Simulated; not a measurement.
Ne, configuration [Ne] (the NIST ground configuration). Method: scalar-relativistic Kohn-Sham, TASK exchange with Perdew-Wang LDA correlation, spin-polarised, spherical densities, finite nucleus; meta-GGA in the generalised Kohn-Sham scheme; Fermi nuclear charge, rms radius 3.0055 fm; computed with a radial shooting solver on a logarithmic mesh with Libxc functionals.

Local quantities along the radius. ELF = 1/(1 + alpha^2) is the electron localisation function; alpha = (tau - tau_W)/tau_unif compares the Pauli kinetic energy density with that of the uniform gas (summed over spins). tau is taken from the large components.

```
   r/bohr * ELF (the largest magnitude, 1, reaches the edge; | marks zero)
 0.007642 |                                                      *
  0.00848 |                                                      *
 0.009409 |                                                      *
  0.01044 |                                                      *
  0.01159 |                                                      *
  0.01285 |                                                      *
  0.01426 |                                                      *
  0.01583 |                                                      *
   0.0177 |                                                      *
  0.01964 |                                                      *
   0.0218 |                                                      *
  0.02418 |                                                      *
  0.02684 |                                                      *
  0.02978 |                                                      *
  0.03304 |                                                      *
  0.03666 |                                                      *
  0.04101 |                                                      *
   0.0455 |                                                      *
  0.05049 |                                                      *
  0.05602 |                                                      *
  0.06216 |                                                      *
  0.06897 |                                                      *
  0.07653 |                                                      *
  0.08492 |                                                      *
  0.09498 |                                                      *
   0.1054 |                                                      *
   0.1169 |                                                     *
   0.1298 |                                                     *
    0.144 |                                                   *
   0.1598 |                                                *
   0.1773 |                                          *
   0.1967 |                                *
     0.22 |                     *
   0.2441 |             *
   0.2709 |        *
   0.3006 |       *
   0.3335 |         *
   0.3701 |             *
   0.4106 |                    *
   0.4556 |                             *
   0.5096 |                                    *
   0.5655 |                                         *
   0.6275 |                                            *
   0.6963 |                                             *
   0.7726 |                                              *
   0.8572 |                                              *
   0.9512 |                                              *
    1.055 |                                             *
    1.181 |                                            *
     1.31 |                                         *
    1.453 |                                      *
    1.613 |                                  *
     1.79 |                            *
    1.986 |                     *
    2.203 |              *
    2.445 |        *
    2.735 |   *
    3.034 | *
    3.367 |*
    3.736 *
```

On this mesh the ELF has minima near r = 0.30 bohr, which separate the shells, and maxima near 0.86 (0.86).

The calculation behind this took 0.68 s of wall time on one thread of Arm Neoverse V2. The host was shared with other jobs, which can slow a run.
